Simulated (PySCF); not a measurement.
Calculation: PySCF with B3LYP-D3(BJ)/def2-TZVP // r2SCAN-D4/def2-SVP. All species are isolated molecules in the gas phase. One relaxed conformer stands for a flexible species; it need not be the lowest. B3LYP has the VWN-RPA correlation part, as in Gaussian. 

Reference species: [Zr(OCH3)4] (neutral, multiplicity 1).

The charge on the central atom (Mulliken) is 1.73 e and the coordination number is 4.

Changed species: [Zr(OCH3)2(Br)2] (2 of 4 OCH3 replaced by Br; the reference has 0 of 4 OCH3 replaced by Br).

**Question.** Give the shifts of the charge on the central atom (Mulliken) and coordination number.

**Answer.** the charge on the central atom (Mulliken) decreases by 0.19 e, to 1.54 e; the coordination number hardly moves.
